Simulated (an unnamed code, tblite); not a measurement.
Removing and adding an electron: trans-PdBr2(PMe3)2 (C₆H₁₈Br₂P₂Pd). Total charge 0; singlet. Geometry: PBE-D4/def2-SVP. The unnamed code, gas phase; energy differences of separate SCF runs; the oxidised species was run as a doublet alone; the reduced species was run as a doublet alone.

```
atom   x (Å)   y (Å)   z (Å)
 Pd1  -0.004  -0.003   0.003
 Br2  -1.406  -0.421  -1.987
  P3  -1.295   1.810   0.680
  C4  -0.337   3.377   0.743
  C5  -2.774   2.242  -0.321
  C6  -1.963   1.611   2.380
  H7  -0.958   4.210   1.132
  H8   0.019   3.623  -0.277
  H9   0.544   3.215   1.395
 H10  -2.462   2.458  -1.361
 H11  -3.458   1.373  -0.355
 H12  -3.291   3.120   0.117
 H13  -2.641   0.735   2.400
 H14  -1.113   1.417   3.063
 H15  -2.519   2.517   2.698
Br16   1.417   0.445   1.974
 P17   1.290  -1.814  -0.676
 C18   2.714  -2.306   0.376
 C19   0.319  -3.366  -0.840
 C20   2.038  -1.563  -2.335
 H21   3.236  -3.179  -0.067
 H22   2.351  -2.553   1.392
 H23   3.410  -1.450   0.472
 H24  -0.088  -3.644   0.152
 H25  -0.528  -3.171  -1.527
 H26   0.951  -4.192  -1.227
 H27   1.223  -1.332  -3.048
 H28   2.727  -0.696  -2.291
 H29   2.596  -2.464  -2.663
```

In the def2 sets Pd takes a core potential; there is no spin–orbit coupling. The xTB rows come from tblite. HOMO above LUMO, or a gap near zero within one spin, warns that the state may not be the lowest or that an electron is smeared out.

Problem. Estimate orbital energies and vertical ionisation energies and electron affinities at: GFN1-xTB; GFN2-xTB; PBE-D4/def2-SVP; PBE0-D4/def2-SVP.

Solution. 
```
           level  −HOMO (eV)  vertical IE (eV)  −LUMO (eV)  vertical EA (eV)  HOMO–LUMO gap (eV)  IE − EA (eV)                                                                   remarks
        GFN1-xTB        9.84             12.54        7.70              5.25                2.14          7.28                                                                         –
        GFN2-xTB        9.59             11.94        7.56              5.40                2.03          6.54                                                                         –
 PBE-D4/def2-SVP        4.82              7.39        2.49              0.26                2.33          7.12  HOMO above zero (-1 doublet), gap within one spin near zero (+1 doublet)
PBE0-D4/def2-SVP        6.23              7.87        1.76              0.46                4.47          7.41                                              HOMO above zero (-1 doublet)
```

   A HOMO above zero means that the electron is unbound at that level or that self-interaction error raises the level; the energy of removing that electron tells which. Raw xTB energy differences between charge states are shifted by several eV; the methods need an empirical correction for them. Sets without diffuse functions give affinities that are too small.

Wall time of the runs with 29 atoms in the input: PBE-D4/def2-SVP single point in the unnamed code (3 runs), 11 to 56 s each on 6 threads; PBE0-D4/def2-SVP single point in the unnamed code (3 runs), 25 s to 1.7 min each on 6 threads. They ran on Intel Xeon at 2.5 GHz. Each time covers all that its run computed. The hosts were shared, so the times are rough. The unnamed code was a development build.
